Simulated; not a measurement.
Reaction (ligand exchange at the Si–O bond): `COB(O)O[SiH3]` + `CN[SiH2]O` → `CN([SiH3])[SiH2]O` + `COB(O)O`

Calculated with an electronic-structure code (gas phase, PBE0-D4/def2-TZVP geometries, no zero-point term in ΔE). CCSD(T)/CBS is the MP2 limit (def2-TZVPP, def2-QZVPP) plus CCSD(T) − MP2 in def2-TZVPP, frozen cores. DFT in def2-TZVPP. Each species was taken in one conformer, which may not be the lowest.

Problem. Is it downhill or uphill in electronic energy at CCSD(T)/CBS, and by how much? (An estimate is asked.)

Solution. Computed: Uphill: ΔE = +0.25 eV.

Problem. What do these levels give: r2SCAN-D4, ωB97M-V, CCSD(T)/def2-TZVPP, MP2/def2-QZVPP, SCS-MP2/def2-QZVPP, HF/CBS(def2)? (Estimate.)

Solution. The calculation gave: r2SCAN-D4 0.27, ωB97M-V 0.25, CCSD(T)/def2-TZVPP 0.24, MP2/def2-QZVPP 0.23, SCS-MP2/def2-QZVPP 0.27, HF/CBS(def2) 0.42 eV.

Largest T1 diagnostic among the species: 0.012.

In def2-TZVPP, CCSD(T) changes the Hartree–Fock value by −0.17 eV (the triples alone add −0.02 eV) and MP2 changes it by −0.19 eV. The D4 term adds −0.06 eV with B3LYP and −0.03 eV with PBE0; it sums over pairs of atoms, weighted by their polarisabilities, and B3LYP, whose exchange is more repulsive, gets the larger term.

B3LYP here is the variant with VWN-RPA as its local correlation; programs differ in this.

Wall-clock times of runs on species here (10 to 14 atoms): PBE0-D4/def2-TZVPP single point (4 runs), 1.5 to 10 s each on 2 to 4 threads, plus one NVIDIA H100 GPU for 2 of the runs; PBE0-D4/def2-TZVP vibrational analysis (2 runs), 72 s to 2.4 min each on 2 to 4 threads. They ran on AMD EPYC 7R13 or Arm Neoverse V2. The hosts and some GPUs were shared, and the program was a development build.
